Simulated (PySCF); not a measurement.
CH$_{3}$Te, charge +1, singlet, geometry from GFN2-xTB (a state made from the parent by changing its charge) (all electrons, no relativity); R2SCAN/STO-3G (PySCF).

Input for PySCF:
```python
from pyscf import gto, scf, dft

mol = gto.M(
    atom='''
C    -1.78585187   -0.11350895    0.03121048
Te    0.32967253    0.01682145   -0.00433466
H    -2.16148071   -0.84754375   -0.69940252
H    -2.16932593   -0.24143550    1.05604311
H    -2.09705358    0.89531761   -0.31850103
''',
    basis='sto-3g',
    charge=1,
    verbose=4,
)

mf = dft.RKS(mol)
mf.xc = 'r2scan'
mf.kernel()
mf.analyze()
```

**Question.** What does PySCF print? Leave out banner, timings and long lists.

**Answer.** 
```
PySCF version 2.14.0

[INPUT] verbose = 4
[INPUT] num. atoms = 5
[INPUT] num. electrons = 60
[INPUT] charge = 1
[INPUT] spin (= nelec alpha-beta = 2S) = 0
[INPUT] symmetry False subgroup None
[INPUT] Mole.unit = angstrom
[INPUT] Symbol           X                Y                Z      unit          X                Y                Z       unit  Magmom
[...]
nuclear repulsion = 118.147639956623
number of shells = 17
number of NR pGTOs = 105
number of NR cGTOs = 35
basis = sto-3g
ecp = {}

******** <class 'pyscf.dft.rks.RKS'> ********
method = RKS
initial guess = minao
damping factor = 0
level_shift factor = 0
DIIS = <class 'pyscf.scf.diis.CDIIS'>
diis_start_cycle = 1
diis_space = 8
diis_damp = 0
SCF conv_tol = 1e-09
SCF conv_tol_grad = None
SCF max_cycles = 50
direct_scf = True
direct_scf_tol = 1e-13
XC library pyscf.dft.libxc version 7.1.2
    S. Lehtola, C. Steigemann, M. J. T. Oliveira, and M. A. L. Marques,  SoftwareX 7, 1–5 (2018)
XC functionals = r2scan
    J. W. Furness, A. D. Kaplan, J. Ning, J. P. Perdew, and J. Sun,  J. Phys. Chem. Lett. 11, 8208–8215 (2020)
    J. W. Furness, A. D. Kaplan, J. Ning, J. P. Perdew, and J. Sun,  J. Phys. Chem. Lett. 11, 9248–9248 (2020)
    J. W. Furness, A. D. Kaplan, J. Ning, J. P. Perdew, and J. Sun,  J. Phys. Chem. Lett. 11, 8208–8215 (2020)
    J. W. Furness, A. D. Kaplan, J. Ning, J. P. Perdew, and J. Sun,  J. Phys. Chem. Lett. 11, 9248–9248 (2020)
radial grids:
    Treutler-Ahlrichs [JCP 102, 346 (1995); DOI:10.1063/1.469408] (M4) radial grids

becke partition: Becke, JCP 88, 2547 (1988); DOI:10.1063/1.454033
pruning grids: <function nwchem_prune>
grids dens level: 3
symmetrized grids: False
atomic radii adjust function: <function treutler_atomic_radii_adjust>
small_rho_cutoff = 0
Set gradient conv threshold to 3.16228e-05
Initial guess from minao.
tot grids = 65504
init E= -6569.05774290922
[...]
cycle= 1 E= -6588.43224381682  delta_E= -19.4  |g|= 0.37  |ddm|= 2.85
[...]
cycle= 2 E= -6588.39971254406  delta_E= 0.0325  |g|= 0.459  |ddm|= 3.63
[...]
cycle= 3 E= -6588.50141238956  delta_E= -0.102  |g|= 0.0865  |ddm|= 0.969
[...]
cycle= 4 E= -6588.51132670406  delta_E= -0.00991  |g|= 0.0401  |ddm|= 3.47
[...]
cycle= 5 E= -6588.50494844471  delta_E= 0.00638  |g|= 0.03  |ddm|= 3.47
[...]
cycle= 6 E= -6588.51196516822  delta_E= -0.00702  |g|= 0.0214  |ddm|= 3.47
[...]
cycle= 7 E= -6588.50480435837  delta_E= 0.00716  |g|= 0.0306  |ddm|= 3.47
[...]
[...]
[...]
cycle= 33 E= -6588.50541436576  delta_E= -0.000526  |g|= 0.03  |ddm|= 0.0952
[...]
cycle= 34 E= -6588.51137764373  delta_E= -0.00596  |g|= 0.0187  |ddm|= 3.47
[...]
cycle= 35 E= -6588.50546457357  delta_E= 0.00591  |g|= 0.0252  |ddm|= 3.46
[...]
cycle= 36 E= -6588.50573347245  delta_E= -0.000269  |g|= 0.0241  |ddm|= 0.208
[...]
cycle= 37 E= -6588.51170292298  delta_E= -0.00597  |g|= 0.0203  |ddm|= 3.45
[...]
cycle= 38 E= -6588.5110402932  delta_E= 0.000663  |g|= 0.0354  |ddm|= 0.134
[...]
cycle= 39 E= -6588.51162333718  delta_E= -0.000583  |g|= 0.0189  |ddm|= 0.0474
[...]
cycle= 40 E= -6588.50522542417  delta_E= 0.0064  |g|= 0.0264  |ddm|= 3.46
[...]
cycle= 41 E= -6588.50494504207  delta_E= 0.00028  |g|= 0.0335  |ddm|= 0.0505
[...]
cycle= 42 E= -6588.50533963906  delta_E= -0.000395  |g|= 0.03  |ddm|= 0.247
[...]
cycle= 43 E= -6588.50559628623  delta_E= -0.000257  |g|= 0.0285  |ddm|= 0.167
[...]
cycle= 44 E= -6588.50562061865  delta_E= -2.43e-05  |g|= 0.0283  |ddm|= 0.0132
[...]
cycle= 45 E= -6588.50609712494  delta_E= -0.000477  |g|= 0.0256  |ddm|= 0.268
[...]
cycle= 46 E= -6588.51185332187  delta_E= -0.00576  |g|= 0.0219  |ddm|= 3.31
[...]
cycle= 47 E= -6588.51121808609  delta_E= 0.000635  |g|= 0.0336  |ddm|= 0.372
[...]
cycle= 48 E= -6588.51131767075  delta_E= -9.96e-05  |g|= 0.0305  |ddm|= 0.0372
[...]
cycle= 49 E= -6588.50495648861  delta_E= 0.00636  |g|= 0.0313  |ddm|= 3.46
[...]
cycle= 50 E= -6588.50438194849  delta_E= 0.000575  |g|= 0.0408  |ddm|= 0.174
SCF not converged.
SCF energy = -6588.50438194849
**** SCF Summaries ****
Total Energy =                       -6588.504381948492664
Nuclear Repulsion Energy =             118.147639956622996
One-electron Energy =                -9298.133537447571143
Two-electron Energy =                 2591.481515542455782
Two-electron Coulomb Energy =         2769.216186697082321
DFT Exchange-Correlation Energy =     -177.734671154626540
HOMO-LUMO gap [eV] =                     0.813907743849507
**** MO energy ****
[...]
 ** Mulliken pop on meta-lowdin orthogonal AOs  **
 ** Mulliken pop  **
[...]
 ** Mulliken atomic charges  **
charge of    0C =     -0.23063
charge of    1Te =      0.88240
charge of    2H =      0.13085
charge of    3H =      0.14263
charge of    4H =      0.07475

WARN: System has nonzero charge 1; the dipole moment is origin-dependent.
Location of origin: [0. 0. 0.]

Dipole moment(X, Y, Z, Debye): -1.67891, -0.24378,  0.14101
```

Convergence was not reached.
